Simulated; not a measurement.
The americium ion Am94+, 1 electrons, occupied as 1s1 (the NIST ground configuration).

All-electron calculation, scalar-relativistic Kohn-Sham, r2SCAN, spin-polarised, spherical densities, finite nucleus; open shells are filled with parallel spins first (spin-orbit coupling, left out, can overturn this in heavy ions); meta-GGA in the generalised Kohn-Sham scheme; Fermi nuclear charge, rms radius 5.9048 fm. Program: a radial shooting solver on a logarithmic mesh with Libxc functionals.

Energy parts (Ry):
total: -10472.3814
kinetic: 14425.1724
electron-nucleus: -24896.5100
Hartree: 74.7501
exchange-correlation: -75.7939

Orbitals (lengths in bohr, moments of r in powers of bohr; r(max) is where P^2 peaks):
orbital  occ.  eigenvalue (Ry)    r(max)      <r^4>
1s up       1        -10423.31  0.007606  1.570e-07

The highest occupied level is 1s up at -141816 eV. Spin moment in Bohr magnetons: 1. For comparison, the ionisation energy in NIST's Atomic Spectra Database is 142154 eV (theoretical). In exact Kohn-Sham theory the highest level is minus the ionisation energy; the functional's error, spin-orbit coupling or QED terms that a run lacks, the filling of open shells and the uncertainty of a tabulated value can all part the two.

The calculation behind this took 0.02 s of wall time on one thread (processor not recorded).
